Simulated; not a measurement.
`C[SiH2]N[SiH2]F` + `O[SiH2]O` → `O[SiH2]O[SiH2]F` + `C[SiH2]N`  (ligand exchange at the Si–N bond)

Computed with an electronic-structure code on PBE0-D4/def2-TZVP structures; ΔE is electronic, products minus reactants. CBS: MP2 limit from def2 TZ/QZ plus the TZ coupled-cluster correction, frozen cores. Functionals use def2-TZVPP. B3LYP here is the variant with VWN-RPA as its local correlation; programs differ in this. Each species was taken in one conformer, which may not be the lowest.

**Question.** Is it downhill or uphill in electronic energy at CCSD(T)/CBS, and by how much? (Best estimate.)

**Answer.** Computed: Downhill: ΔE = -10.4 kcal/mol.

**Question.** What do these levels give: PBE-D4, B3LYP-D4, B2PLYP, PBE, r2SCAN, HF/def2-TZVPP, MP2/def2-TZVPP, HF/def2-QZVPP, MP2/def2-QZVPP, HF/CBS(def2), MP2/CBS(def2), CCSD/CBS(def2)? (Estimate.)

**Answer.** Computed: PBE-D4 -8.4, B3LYP-D4 -10.7, B2PLYP -11.1, PBE -8.8, r2SCAN -10.4, HF/def2-TZVPP -14.1, MP2/def2-TZVPP -10.1, HF/def2-QZVPP -14.5, MP2/def2-QZVPP -10.3, HF/CBS(def2) -14.6, MP2/CBS(def2) -10.2, CCSD/CBS(def2) -11.0 kcal/mol.

Largest T1 diagnostic among the species: 0.012.

From PBE to PBE0 (25 % exact exchange), in def2-TZVPP and without D4, ΔE moves by −0.8 kcal/mol. In def2-TZVPP, CCSD(T) changes the Hartree–Fock value by +3.9 kcal/mol (the triples alone add +0.6 kcal/mol) and MP2 changes it by +4.0 kcal/mol.

Wall times of runs on species here (7 to 13 atoms): PBE-D4/def2-TZVPP single point (4 runs), 0.95 to 3.3 s each; B3LYP-D4/def2-TZVPP single point (4 runs), 1.3 to 6.5 s each; PBE0-D4/def2-TZVP relaxation (4 runs), 6 to 52 s each; CCSD(T)/def2-TZVPP single point (4 runs), 11 s to 4.8 min each. They ran on 2 to 4 threads of Arm Neoverse V1 (where recorded). Some hosts were shared with other jobs. The program was a development build.
